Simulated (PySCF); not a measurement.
## 15N shieldings along a series

GIAO PBE0/pcSseg-1 on GFN2-xTB geometries (PySCF, gas phase, non-relativistic):

| SMILES | HOMO–LUMO gap (eV) | σ(N) (ppm) |
| --- | --- | --- |
| C=C(C#N)[Si](C)(C)Cl | 6.58 | -57.1 |
| C=C(C#N)[Si](C)(C)F | 6.58 | -55.9 |
| C=C(C#N)[SiH2][Si](C)(C)Cl | 6.15 | -56.6 |
| C=C(C#N)[Si@](C)([SiH3])Cl | 6.37 | -59.0 |
| C=C(C#N)[SiH](C)C | 6.57 | -55.8 |
| C[C@H](C#N)[Si](C)(C)Cl | 8.86 | -29.5 |

Q: Fit σ(N) as a line in the HOMO–LUMO gap. How well does it hold?

A: σ = -128.3 + 11.1 x, with x in eV; correlation +0.99, rms deviation 1.7 ppm, largest 3.5 ppm at `C=C(C#N)[SiH2][Si](C)(C)Cl`. A larger gap weakens the paramagnetic term, which raises σ.

Q: A further member, `C[Si@]1(Cl)CC=C1C#N`, has x = 6.43. What does the line predict, and what does the calculation give?

A: The line gives -56.9 ppm; the calculation -54.8 ppm, a difference of 2.1 ppm, within the usual scatter of the fit.

Timing: 7 timed runs behind this (PBE0/pcSseg-1 NMR shielding; inputs of 14 to 19 atoms) took 44 s to 1.9 min of wall time each (median 65 s), on one thread of Arm Neoverse N1. The hosts were shared, so the times are rough.
